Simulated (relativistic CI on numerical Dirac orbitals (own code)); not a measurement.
## Electric-dipole transitions in Lr100+

These numbers are calculated, not measured: Dirac-Coulomb-Breit CI, separate exchange-only KLI orbitals for each configuration, QED by a radiative potential, unscaled Slater integrals (own radial code, finite nucleus).

Configuration list (outside the closed core 1s2): 2s, 2p, 3s, 3p, 3d, 4s, 4p, 4d, 4f, 5s, 5p, 5d, 5f, 5g, 6s, 6p, 6d. Levels of other configurations are missing.

| λ vac (Å) | Lower | Upper | A (s⁻¹) | gf | Branching (%) |
| --- | --- | --- | --- | --- | --- |
| 0.3613 | 2p 2P°_1/2 [2] | 4d 2D_3/2 [12] | 2.65e+15 | 2.07e-01 | 73.0 |
| 0.4503 | 2s 2S_1/2 [1] | 3p 2P°_3/2 [6] | 1.42e+15 | 1.73e-01 | 94.5 |
| 0.4556 | 2p 2P°_1/2 [2] | 3d 2D_3/2 [7] | 6.98e+15 | 8.69e-01 | 85.0 |
| 0.4570 | 2p 2P°_3/2 [3] | 4d 2D_5/2 [14] | 2.16e+15 | 4.05e-01 | 74.0 |
| 0.4897 | 2s 2S_1/2 [1] | 3p 2P°_1/2 [5] | 3.78e+15 | 2.72e-01 | 99.4 |
| 0.6101 | 2p 2P°_3/2 [3] | 3d 2D_5/2 [8] | 6.57e+15 | 2.20e+00 | 98.1 |
| 0.6260 | 2p 2P°_3/2 [3] | 3d 2D_3/2 [7] | 1.08e+15 | 2.54e-01 | 13.1 |
| 0.7084 | 2p 2P°_3/2 [3] | 3s 2S_1/2 [4] | 1.47e+15 | 2.22e-01 | 80.2 |
| 1.1789 | 3p 2P°_3/2 [6] | 5d 2D_5/2 [21] | 3.62e+14 | 4.53e-01 | 23.8 |
| 1.1798 | 3d 2D_3/2 [7] | 5f 2F°_5/2 [20] | 4.94e+14 | 6.18e-01 | 58.7 |
| 1.2340 | 3d 2D_5/2 [8] | 5f 2F°_7/2 [23] | 4.74e+14 | 8.66e-01 | 60.5 |
| 1.3291 | 3p 2P°_1/2 [5] | 4d 2D_3/2 [12] | 4.87e+14 | 5.16e-01 | 13.4 |
| 1.4612 | 3s 2S_1/2 [4] | 4p 2P°_1/2 [10] | 4.77e+14 | 3.06e-01 | 22.3 |
| 1.6025 | 2s 2S_1/2 [1] | 2p 2P°_3/2 [3] | 3.27e+14 | 5.04e-01 | 99.5 |
| 1.6911 | 3p 2P°_3/2 [6] | 4d 2D_5/2 [14] | 7.17e+14 | 1.84e+00 | 24.6 |
| 1.6930 | 3d 2D_3/2 [7] | 4f 2F°_5/2 [13] | 1.43e+15 | 3.69e+00 | 89.6 |
| 1.7434 | 3p 2P°_3/2 [6] | 4d 2D_3/2 [12] | 1.32e+14 | 2.41e-01 | 3.6 |
| 1.7939 | 3d 2D_5/2 [8] | 4f 2F°_7/2 [15] | 1.42e+15 | 5.50e+00 | 95.6 |
| 2.0136 | 3p 2P°_3/2 [6] | 4s 2S_1/2 [9] | 3.93e+14 | 4.78e-01 | 33.7 |
| 2.4099 | 4p 2P°_3/2 [11] | 6d 2D_5/2 [29] | 8.94e+13 | 4.67e-01 | 10.0 |
| 2.9404 | 4p 2P°_1/2 [10] | 5d 2D_3/2 [19] | 7.47e+13 | 3.87e-01 | 3.9 |
| 3.2781 | 4s 2S_1/2 [9] | 5p 2P°_1/2 [17] | 1.06e+14 | 3.42e-01 | 8.7 |
| 3.6367 | 4p 2P°_3/2 [11] | 5d 2D_5/2 [21] | 1.45e+14 | 1.73e+00 | 9.6 |
| 3.6408 | 4d 2D_3/2 [12] | 5f 2F°_5/2 [20] | 2.55e+14 | 3.05e+00 | 30.3 |
| 3.8279 | 4f 2F°_5/2 [13] | 5g 2G_7/2 [22] | 4.39e+14 | 7.72e+00 | 93.8 |
| 3.8282 | 4d 2D_5/2 [14] | 5f 2F°_7/2 [23] | 2.69e+14 | 4.72e+00 | 34.3 |
| 3.9147 | 4f 2F°_7/2 [15] | 5g 2G_9/2 [24] | 4.41e+14 | 1.01e+01 | 97.2 |
| 4.3848 | 4d 2D_3/2 [12] | 5p 2P°_1/2 [17] | 6.80e+13 | 3.92e-01 | 5.6 |
| 4.4024 | 4p 2P°_3/2 [11] | 5s 2S_1/2 [16] | 1.28e+14 | 7.45e-01 | 18.2 |
| 5.3977 | 3s 2S_1/2 [4] | 3p 2P°_3/2 [6] | 5.34e+13 | 9.33e-01 | 3.6 |
| 5.5742 | 3p 2P°_1/2 [5] | 3d 2D_3/2 [7] | 3.38e+13 | 6.31e-01 | 0.4 |
| 6.7017 | 5p 2P°_3/2 [18] | 6d 2D_5/2 [29] | 4.25e+13 | 1.72e+00 | 4.8 |
| 8.1713 | 5d 2D_3/2 [19] | 6p 2P°_1/2 [26] | 3.17e+13 | 6.34e-01 | 4.3 |
| 8.2062 | 5p 2P°_3/2 [18] | 6s 2S_1/2 [25] | 5.05e+13 | 1.02e+00 | 11.5 |
| 13.039 | 4s 2S_1/2 [9] | 4p 2P°_3/2 [11] | 1.30e+13 | 1.33e+00 | 1.3 |
| 13.424 | 4p 2P°_1/2 [10] | 4d 2D_3/2 [12] | 1.04e+13 | 1.12e+00 | 0.3 |
| 23.723 | 3p 2P°_3/2 [6] | 3d 2D_5/2 [8] | 5.67e+11 | 2.87e-01 | 0.0 |
| 25.916 | 5s 2S_1/2 [16] | 5p 2P°_3/2 [18] | 4.23e+12 | 1.70e+00 | 0.7 |
| 26.644 | 5p 2P°_1/2 [17] | 5d 2D_3/2 [19] | 3.65e+12 | 1.55e+00 | 0.2 |
| 45.421 | 6s 2S_1/2 [25] | 6p 2P°_3/2 [27] | 1.67e+12 | 2.07e+00 | 0.4 |
| 46.662 | 6p 2P°_1/2 [26] | 6d 2D_3/2 [28] | 1.49e+12 | 1.95e+00 | 0.1 |
| 55.506 | 4p 2P°_3/2 [11] | 4d 2D_5/2 [14] | 1.90e+11 | 5.27e-01 | 0.0 |
| 108.20 | 5p 2P°_3/2 [18] | 5d 2D_5/2 [21] | 7.06e+10 | 7.43e-01 | 0.0 |
| 110.27 | 5d 2D_3/2 [19] | 5f 2F°_5/2 [20] | 5.16e+10 | 5.64e-01 | 0.0 |
| 187.20 | 6p 2P°_3/2 [27] | 6d 2D_5/2 [29] | 3.00e+10 | 9.47e-01 | 0.0 |

Terms are leading LS components. Brackets give the number of a level in order of energy, since labels repeat. The list gives strong lines, with weight on those to low levels, without lines whose two gauges differ by over a factor of 2.5. Levels whose partners in the same complex of configurations lie outside the list can be far off, and so can their lines. Rates are taken at the computed energies, electric ones in the length gauge.

At this charge energies of transitions that change n are usually good to better than 1 %, and those within a shell (Δn = 0) to a few per cent.

Timing: the calculation behind this needed 0.89 s of wall time on one thread (processor not recorded).
